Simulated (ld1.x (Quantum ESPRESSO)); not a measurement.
# Cutoff test, bismuth, TM semilocal

ld1.x (Quantum ESPRESSO) 7.5 input, shortened:

```
&input
   title='Bi', zed=83., rel=1, dft='REVPBE', iswitch=3,
   config='[Xe] 4f14 5d10 6s1.5 6p3.5'
 /
 &inputp
   pseudotype=1, tm=.true., lloc=1,
   nlcc=.true., new_core_ps=.true., rcore=0.45
 /
3
5S  1  0   2.00   0.00  1.30  1.30  0.0
5D  3  2  10.00   0.00  1.05  1.05  0.0
5P  2  1   6.00   0.00  0.90  0.90  0.0
 &test
   configts(1)='5s2 5p6 5d10 6s1.5 6p3.5'
 /
```

Occupied shells without a wave of their own: 6p, 6s. They enter only through the test configuration that unscreens the potential, and ld1.x also counts them in the model core charge.

The pseudo-atom Hamiltonian at the reference potential is diagonalised in spherical Bessel functions j_l(qr) that vanish at 20 bohr, with q² up to the cutoff. All-electron valence levels (Ry): 5s -11.6590, 6s -1.0975, 5d -2.0488, 5p -7.1080, 6p -0.3570.

Problem. How do the lowest levels (Ry) of each channel move with the cutoff, and are there ghosts?

Solution.

| cutoff (Ry) | s #1 | s #2 | d #1 | d #2 | p #1 | p #2 | p #3 | Σ f·Δε (mRy) |
| --- | --- | --- | --- | --- | --- | --- | --- | --- |
| 8 | -10.6661 | -0.8509 | -0.3231 | 0.0575 | -4.1462 | -0.1157 | 0.0418 | 38952.8 |
| 25 | -11.3244 | -1.4292 | -1.7295 | 0.0487 | -6.7873 | -0.3326 | 0.0177 | 6098.9 |
| 50 | -11.6440 | -1.4586 | -2.0526 | 0.0474 | -6.9269 | -0.3446 | 0.0169 | 1305.6 |
| 100 | -11.6650 | -1.4757 | -2.0546 | 0.0474 | -7.1034 | -0.3628 | 0.0157 | 94.7 |
| 180 | -11.6686 | -1.4779 | -2.0549 | 0.0474 | -7.1153 | -0.3636 | 0.0157 | 7.3 |
| 400 | -11.6687 | -1.4780 | -2.0549 | 0.0474 | -7.1163 | -0.3637 | 0.0157 | 0.0 |

Result: no extra level below or beside the all-electron valence levels (s, d, p tested); the semilocal form is local in each channel, so this says nothing of the separable form that plane-wave codes build from it; 10 mRy is reached at 180 Ry and 1 mRy at 300 Ry.

The potential misses its own reference levels by up to 5.2 eV, so it is not fit for use. ld1.x takes every shell without a wave as core, so the model core holds the 6p, 6s electrons as well and exchange and correlation see them twice. This cancels in the reference configuration, but the file is broken for other ones, and its errors say nothing about a proper core correction. Its largest configuration-test error is -6569 meV.

The calculation behind this took 1.9 s of wall time on one thread (processor not recorded).
